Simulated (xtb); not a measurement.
xtb input:

```bash
xtb mol.xyz --gfn 2 --ohess tight --chrg 1 --uhf 1
```
mol.xyz:
```
2

N      0.76738665    -0.02532649    -0.00019612
P     -0.71843082     0.02556817    -0.01360954
```

### Question
Predict the final energy.

### Answer
-4.81984 Eh (GFN2-xTB).
